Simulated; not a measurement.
Start from `C[N](C)[Sn]([F])([F])[F]` and change one atom or group to get `[F][Sn]([F])([F])[SeH]`.

PBE0-D4/def2-TZVP geometries, multiplicity 1. Each molecule was computed in one conformer, which needn't be the lowest.

Elements past krypton have def2 core potentials. Scalar relativity is left out up to krypton.

| property | `C[N](C)[Sn]([F])([F])[F]` |
| --- | --- |
| size of the dipole moment (ωB97M-V/def2-TZVPP) / D | 4.15 |
| LUMO energy (B3LYP/def2-TZVPP) / eV | -2.65 |
| LUMO energy (PBE/def2-TZVPP) / eV | -3.29 |
| HOMO energy (ωB97M-V/def2-TZVPP) / eV | -9.78 |
| HOMO energy (B3LYP/def2-TZVPP) / eV | -7.26 |
| LUMO energy (PBE0/def2-TZVPP) / eV | -2.29 |

**Question.** Give the same properties after the change, and the shifts. (An estimate is asked.)

**Answer.** The calculation gave: 
| property | `[F][Sn]([F])([F])[SeH]` | shift |
| --- | --- | --- |
| size of the dipole moment (ωB97M-V/def2-TZVPP) / D | 3.67 | -0.48 |
| LUMO energy (B3LYP/def2-TZVPP) / eV | -3.32 | -0.67 |
| LUMO energy (PBE/def2-TZVPP) / eV | -3.88 | -0.59 |
| HOMO energy (ωB97M-V/def2-TZVPP) / eV | -10.73 | -0.95 |
| HOMO energy (B3LYP/def2-TZVPP) / eV | -8.29 | -1.03 |
| LUMO energy (PBE0/def2-TZVPP) / eV | -2.99 | -0.70 |

With PBE0 the HOMO falls by 1.08 eV and the LUMO falls by 0.70 eV, so the gap widens by about 0.38 eV. PBE moves the HOMO by -1.21 eV and ωB97M-V by -0.95 eV. The zero-point energy changes by -194.2 kJ/mol with -21 modes. Dipoles are sizes alone; their direction can turn.

B3LYP here is the variant with VWN-RPA as its local correlation; programs differ in this.

Spin–orbit coupling is left out; it splits and shifts lone-pair levels of the heavy atoms by tenths of an eV.

Wall-clock times of runs on species here (6 to 13 atoms): PBE0-D4/def2-TZVPP single point (2 runs), 2.4 to 10 s each on 2 to 4 threads, plus one NVIDIA H100 GPU for one of the runs; PBE0-D4/def2-TZVP vibrational analysis (2 runs), 80 s to 1.9 min each on 2 to 4 threads, plus one NVIDIA H100 GPU for one of the runs. They ran on AMD EPYC 7R13 or Arm Neoverse V2. The hosts and some GPUs were shared with other jobs. The program was a development build.
